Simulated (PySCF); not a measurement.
Cartesian coordinates (Å):
```xyz
8

Al     2.3558     0.4736     0.0435
Si     0.4483    -0.9649    -0.0206
Si    -1.8088    -0.4307    -0.2464
H      3.7924    -0.1733     0.2052
H      2.1430     2.0421    -0.0772
H     -2.5543    -0.8036     0.9863
H     -1.9757     1.0300    -0.4842
H     -2.4009    -1.1732    -1.3918
```
Charge 0, spin multiplicity 3.

### Question
Predict the highest occupied spin orbital, dipole moment and total energy from PBE0-D3(BJ)/def2-TZVP (PySCF).

### Answer

```yaml
highest_occupied_spin_orbital: -6.19 eV
dipole_moment: 0.20 D
total_energy: -823.9980 Ha
```
